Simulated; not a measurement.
Reactions of `CNCS`.

Computed with an electronic-structure code on PBE0-D4/def2-TZVP structures; ΔE is electronic, products minus reactants. CBS: MP2 limit from def2 TZ/QZ plus the TZ coupled-cluster correction, frozen cores. This one scheme is used for every species, atoms too. DFT in def2-TZVPP. Open shells (•) are unrestricted, without spin–orbit coupling. Spin–orbit coupling would lower the free atoms: a little for C, S. One conformer a species, not always the lowest.

| reaction | ωB97M-V (kcal/mol) | r2SCAN-D4 (kcal/mol) | PBE0-D4 (kcal/mol) |
| --- | --- | --- | --- |
| `CNCS` → 2 C• + 7 H• + N• + S• | 932.9 | 926.9 | 932.4 |
| `CNCS` + `B1C=N1` → `CB1C=N1` + `NCS` | -19.2 | -19.8 | -19.6 |
| `CNCS` + `C#CC` → `C#CCCS` + CH₃NH₂ | -5.7 | -5.2 | -5.5 |
| `CNCS` → `[CH2]` (triplet) + `NCS` | 98.2 | 92.3 | 97.2 |
| `CNCS` + H₂ → `CNC` + H₂S | -16.7 | -16.1 | -16.4 |
| `CNCS` + CH₃NH₂ → `CNCNC` + H₂S | -1.2 | -0.9 | -0.7 |
| `CNCS` + `[SiH3]BN[SiH3]` → `CN([SiH3])B[SiH3]` + `NCS` | 1.5 | 1.6 | 1.3 |
| `CNCS` + `[SiH3]S` → `[SiH3]SCS` + CH₃NH₂ | -2.9 | -2.9 | -3.3 |

(1) Give the CCSD(T)/CBS values in the same order. (An estimate is asked.)

Largest T1 diagnostic: 0.014, for `[SiH3]BN[SiH3]`.

Answers

(1) The program gave: 927.8, -18.9, -6.4, 97.5, -16.3, -0.6, 1.1, -3.2 kcal/mol.

Wall-clock times of runs on species here (2 to 15 atoms): PBE0-D4/def2-TZVPP single point (16 runs), 0.05 to 5.5 s each; PBE0-D4/def2-TZVP vibrational analysis (13 runs), 0.15 s to 3.5 min each. They ran on 2 to 4 threads of various AMD EPYC, Arm Neoverse and Intel Xeon processors (where recorded). Some hosts were shared, and the program was a development build.
